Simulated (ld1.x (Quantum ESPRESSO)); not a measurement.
**arsenic: TM semilocal pseudisation with PBEsol, scalar-relativistic reference atom.**

| Quantity | Value |
| --- | --- |
| Element | arsenic (As) |
| Generator | ld1.x (Quantum ESPRESSO) 7.5 |
| Type | norm-conserving Troullier–Martins (semilocal form) |
| Functional | PBEsol |
| Relativity | scalar-relativistic |
| Frozen core | [Ne] |
| Valence charge | 23 |
| Reference configuration | 3s2 3p6 3d10 4s2 4p2 (charge +1) |
| Partial waves | 3p (bound): rc 0.60 bohr; 3d (bound): rc 0.55 bohr; 3s (bound): rc 0.70 bohr |
| Local potential | the s channel |
| Core correction | Bessel-smoothed model core inside 0.40 bohr |

Occupied shells without a wave of their own: 4p, 4s. They enter only through the test configuration that unscreens the potential, and ld1.x also counts them in the model core charge.

All-electron outer shells of the reference configuration (PBEsol, scalar-relativistic, ld1.x):

| shell | level (eV) | outermost node (bohr) | outermost maximum (bohr) |
| --- | --- | --- | --- |
| 2p | -1312.82 | – | 0.14 |
| 3s | -199.69 | 0.25 | 0.52 |
| 3p | -143.25 | 0.22 | 0.52 |
| 3d | -50.41 | – | 0.47 |
| 4s | -23.38 | 0.73 | 1.59 |
| 4p | -13.36 | 0.78 | 1.90 |

Does the generator finish with these settings?

Yes, a potential is produced.

Tests: 3s2 3p6 3d10 4s2 4p3; 3s2 3p6 3d10 4s2 4p1; 3s2 3p6 3d10 4s2 4p0; 3s2 3p6 3d9 4s2 4p4; 3s2 3p6 3d10 4s2 4p3.3; 3s1 3p6 3d10 4s2 4p3; 3s2 3p5 3d10 4s2 4p3. Which has the largest error in its energy relative to the reference configuration, and how large is it?

3s2 3p6 3d10 4s2 4p0, with -874 meV (all-electron minus pseudo) on +45.66 eV.

A Bessel basis up to 400 Ry misses an occupied level by 0.07 Ry, so cutoffs and ghosts were not judged. The potential misses its own reference levels by up to 0.4 eV. ld1.x takes every shell without a wave as core, so the model core holds the 4p, 4s electrons as well and exchange and correlation see them twice. This cancels in the reference configuration, but the file is broken for other ones, and its errors say nothing about a proper core correction.

The calculation behind this took 1.6 s of wall time on one thread (processor not recorded).
